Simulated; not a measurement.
Frontier orbitals of `BN(C)C`.

Total charge 0; spin multiplicity 1. All single points use the PBE0-D4/def2-TZVP geometry. Basis def2-TZVPP, the Gaussian-basis code of the program.

| functional | HOMO (eV) | LUMO (eV) | gap (eV) |
| --- | --- | --- | --- |
| LDA (SPW92) | -6.35 | -0.97 | 5.38 |
| PBE | -6.22 | -0.76 | 5.46 |
| revPBE | -6.16 | -0.67 | 5.49 |
| BLYP | -6.09 | -0.65 | 5.44 |
| PBE0 | -7.44 | 0.17 | 7.61 |
| r2SCAN0 | -7.58 | 0.40 | 7.98 |
| CAM-B3LYP | -8.80 | 1.15 | 9.95 |
| ωB97M-V | -9.75 | 1.90 | 11.65 |

Against PBE, PBE0 changes HOMO and LUMO by −1.22 and +0.93 eV, ωB97M-V by −3.53 and +2.65 eV. A gap of 5.46 eV thus becomes 11.64 eV for the same molecule, so an orbital gap means little without its functional. A positive LUMO is unbound and depends on the basis.

Wall times of runs on this molecule (12 atoms): PBE0-D4/def2-TZVPP single point, 6 s; PBE0-D4/def2-TZVP vibrational analysis, 5 min. They ran on 2 threads (processor not recorded). The program was a development build.
